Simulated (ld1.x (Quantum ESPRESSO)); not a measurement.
# Ag (Z = 47): RRKJ pseudisation with PBE, scalar-relativistic reference atom.

ld1.x (Quantum ESPRESSO) 7.5 input, shortened:

```
&input
   title='Ag', zed=47., rel=1, dft='PBE', iswitch=3,
   config='[Kr] 4d10 5s1 5p0'
 /
 &inputp
   pseudotype=2, tm=.false., rho0=0.01, lloc=-1, rcloc=1.25,
   nlcc=.true., new_core_ps=.true., rcore=1.05
 /
3
4S  1  0   2.00   0.00  1.30  1.30  0.0
4P  2  1   6.00   0.00  1.55  1.55  0.0
4D  3  2  10.00   0.00  1.70  1.70  0.0
 &test
   configts(1)='4s2 4p6 4d10 5s1 5p0'
 /
```

Occupied shells without a wave of their own: 5s. They enter only through the test configuration that unscreens the potential, and ld1.x also counts them in the model core charge.

All-electron outer shells of the reference configuration (PBE, scalar-relativistic, ld1.x):

| shell | level (eV) | outermost node (bohr) | outermost maximum (bohr) |
| --- | --- | --- | --- |
| 3p | -557.49 | 0.15 | 0.32 |
| 3d | -358.48 | – | 0.27 |
| 4s | -95.05 | 0.44 | 0.82 |
| 4p | -58.57 | 0.44 | 0.87 |
| 4d | -7.44 | 0.43 | 1.04 |
| 5s | -4.40 | 1.11 | 2.49 |
| 5p | -0.74 | 1.25 | 3.86 |

Problem. Estimate the cutoffs (Ry, on a coarse ladder) from which the occupation-weighted sum of valence levels, in a spherical-Bessel basis at the reference potential, stays within 10 and 1 mRy of its value at 400 Ry.

Solution. 70 Ry and 90 Ry.

Problem. What does a ghost test show?

Solution. No extra level below or beside the all-electron valence levels (s, p, d, f tested).

Problem. Tests: 4s2 4p6 4d10 5s0 5p0; 4s2 4p6 4d9 5s0 5p0; 4s2 4p6 4d8 5s0 5p0; 4s2 4p6 4d7 5s0 5p0; 4s2 4p6 4d10 5s0 5p1; 4s2 4p6 4d9 5s1 5p1; 4s1 4p6 4d10 5s1 5p0. Which has the largest error in its energy relative to the reference configuration, and how large is it?

Solution. 4s2 4p6 4d7 5s0 5p0, with -652 meV (all-electron minus pseudo) on +117.78 eV.

ld1.x takes every shell without a wave as core, so the model core holds the 5s electrons as well and exchange and correlation see them twice. This cancels in the reference configuration, but the file is broken for other ones, and its errors say nothing about a proper core correction.

Run time: the run behind this needed 4.3 s on one thread (processor not recorded).
